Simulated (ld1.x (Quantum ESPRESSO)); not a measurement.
Building the RRKJ potential for Ho (Z = 67) (PBE, fully relativistic).

Input for ld1.x (Quantum ESPRESSO) 7.5:

```
&input
   title='Ho', zed=67., rel=2, dft='PBE', iswitch=3,
   config='[Xe] 4f11 5d0 6s2 6p0', rel_dist='average',
   nld=7, rlderiv=4.05, eminld=-4.0, emaxld=5.0, deld=0.02
 /
 &inputp
   pseudotype=2, tm=.false., lloc=-2, rcloc=1.80,
   nlcc=.true., new_core_ps=.true., rcore=0.65,
   file_pseudopw='Ho.UPF', file_wfcaegen='ae.wfc', file_wfcncgen='nc.wfc', file_beta='beta', file_chi='chi'
 /
4
6S  1  0   2.00   0.00  3.75  3.75  0.0
5P  2  1   6.00   0.00  1.60  1.60  0.0
5D  3  2   0.00   0.00  3.65  3.65  0.0
4F  4  3  11.00   0.00  0.90  0.90  0.0
 &test
   configts(1)='4f11 5p6 5d0 6s2 6p0'
 /
```

Command:

```bash
ld1.x < Ho.in > Ho.out
```

Resulting log (shortened: banner, matrices, multipoles, cross overlaps and the repeated all-electron block are left out):

```
[... start of the log left out ...]

      Local pseudo, rcloc= 1.814 Estimated cut-off energy=     9.71 Ry

      Computing core charge for nlcc:

       r > 0.65 : true rho core
      Core charge pseudized with two Bessel functions
      Integrated core pseudo-charge :  28.83

     Fully relativistic calculation: |psi|^2

     Wfc 6S LC norm =  0.99997334 SC norm =  0.00002556 missing  0.00000110

     Wfc 5P LC norm =  0.99977438 SC norm =  0.00022562 missing  0.00000000

     Wfc 5P LC norm =  0.99980464 SC norm =  0.00019535 missing  0.00000001

     Wfc 5D LC norm =  0.99995396 SC norm =  0.00004601 missing  0.00000003

     Wfc 5D LC norm =  0.99995911 SC norm =  0.00003906 missing  0.00000183

     Wfc 4F LC norm =  0.99939647 SC norm =  0.00060353 missing  0.00000000

     Wfc 4F LC norm =  0.99941325 SC norm =  0.00058672 missing  0.00000003
     Message from routine compute phi:
     negative determinant

      ld=  -0.093015 f2ae  0.133050 faenor  0.464372
           0        1266        1265   99.018567257878956

 %%%%%%%%%%%%%%%%%%%%%%%%%%%%%%%%%%%%%%%%%%%%%%%%%%%%%%%%%%%%%%%%%%%%%%%%%%%%%%
     Error in routine compute_chi (1):
     n is too large
 %%%%%%%%%%%%%%%%%%%%%%%%%%%%%%%%%%%%%%%%%%%%%%%%%%%%%%%%%%%%%%%%%%%%%%%%%%%%%%

     stopping ...
```

The run stopped because the Bessel-function wave could not be built (negative determinant in compute_phi), and the routine for χ then failed on it.

The run took about 0.21 s on one core of a shared server CPU.
